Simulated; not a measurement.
A set of 12 reactions (ligand exchange), with CCSD(T)/CBS values in kJ/mol:

```tsv
reaction	ΔE
`F[B](F)[AlH2]` + `C=N` → `C=NB(F)F` + `[AlH3]`	-87.9
`COB(F)Br` + NH₃ → `NB(F)Br` + CH₃OH	20.1
`[SiH3][O][Al]([O][SiH3])[O][SiH3]` + `N[SiH3]` → `[SiH3]N[SiH3]` + `[OH][Al]([O][SiH3])[O][SiH3]`	52.7
`C[CH]([AlH2])[GeH3]` + `N=C[SiH3]` → `[AlH2]/[N]=C\[SiH3]` + `C[CH2][GeH3]`	-84.0
`[NH2][SnH]([F])[O][SiH3]` + `C=CCN` → `C=CCN[SiH3]` + `[NH2][SnH]([OH])[F]`	52.2
`O[SiH](O)[SiH3]` + `CB(O)F` → `CB(F)O[SiH3]` + `O[SiH2]O`	-95.5
`OCOB[SeH]` + NH₃ → `NB[SeH]` + `OCO`	-2.4
`[Cl][GeH2][I]` + HBr → `[Cl][GeH2][Br]` + HI	3.8
`[CH3][SnH]([NH2])[F]` + HCl → `[CH3][SnH]([NH2])[Cl]` + H–F	-34.7
`B[SiH](N)P` + `OCS` → `OCSP` + `B[SiH2]N`	17.2
`C=[N][Al]([SiH3])[SiH3]` + `C[SiH2][AlH][OH]` → `C[SiH2][AlH][O][SiH3]` + `C=[N][AlH][SiH3]`	-95.5
`C[B](F)[AlH2]` + H–F → `F[B](F)[AlH2]` + CH₄	-163.0
```

Isolated molecules relaxed with PBE0-D4/def2-TZVP; ΔE leaves out vibrations. CCSD(T)/CBS is the MP2 limit (def2-TZVPP, def2-QZVPP) plus CCSD(T) − MP2 in def2-TZVPP, frozen cores. This one scheme is used for every species. DFT in def2-TZVPP. B3LYP here is the variant with VWN-RPA as its local correlation; programs differ in this. def2 core potentials past Kr. For Br, Ge, I, Se, Sn outer-core shells are correlated without core-valence functions, which leaves a few kJ/mol of doubt a bond. Scalar relativity is left out up to krypton. One conformer a species, not always the lowest.

Task: Give the mean, mean absolute and largest difference (level minus CCSD(T)/CBS, kJ/mol) for: PBE-D4, r2SCAN-D4, PBE0-D4, B3LYP-D4, ωB97M-V, PBE0, HF/def2-TZVPP, MP2/def2-TZVPP, SCS-MP2/def2-TZVPP, CCSD/def2-TZVPP, HF/def2-QZVPP, HF/CBS(def2), MP2/CBS(def2), CCSD/CBS(def2). (Estimate.)

Result: the program gave:
| level | mean | mean absolute | largest |
| --- | --- | --- | --- |
| PBE-D4 | 4.6 | 10.1 | 29.8 |
| r2SCAN-D4 | -0.1 | 6.2 | 13.0 |
| PBE0-D4 | 2.0 | 7.0 | 20.4 |
| B3LYP-D4 | -2.8 | 4.9 | -13.0 |
| ωB97M-V | -2.3 | 3.4 | -6.8 |
| PBE0 | 1.6 | 7.3 | 19.5 |
| HF/def2-TZVPP | -12.3 | 17.6 | -52.7 |
| MP2/def2-TZVPP | -2.7 | 3.6 | -8.0 |
| SCS-MP2/def2-TZVPP | -4.3 | 5.4 | -12.4 |
| CCSD/def2-TZVPP | -2.1 | 3.4 | -6.2 |
| HF/def2-QZVPP | -12.2 | 18.4 | -53.0 |
| HF/CBS(def2) | -12.2 | 18.5 | -53.0 |
| MP2/CBS(def2) | -2.3 | 3.6 | -7.9 |
| CCSD/CBS(def2) | -1.7 | 2.4 | -8.1 |

The largest T1 diagnostic in the set is 0.016, for `C=[N][Al]([SiH3])[SiH3]` (customary mark 0.02).

CCSD(T)/CBS is a level of theory with its own doubt, and the functionals carry their triple-zeta basis error, so these figures describe this set and don't rank the functionals.

Wall-clock times of runs on species here (2 to 16 atoms): PBE-D4/def2-TZVPP single point (45 runs), 0.2 to 6 s each on 2 to 8 threads, plus one NVIDIA H100 GPU for one of the runs; r2SCAN-D4/def2-TZVPP single point (45 runs), 0.5 to 10 s each on 2 to 8 threads, plus one NVIDIA H100 GPU for one of the runs; MP2/def2-QZVPP single point (30 runs), 3.8 to 49 s each on 2 to 8 threads, plus one NVIDIA H100 GPU for 2 of the runs; PBE0-D4/def2-TZVP vibrational analysis (40 runs), 1.2 s to 4.7 min each on 2 to 8 threads, plus one NVIDIA H100 GPU for 2 of the runs. They ran on various AMD EPYC, Arm Neoverse and Intel Xeon processors (where recorded). Some hosts and some GPUs were shared, and the program was a development build.
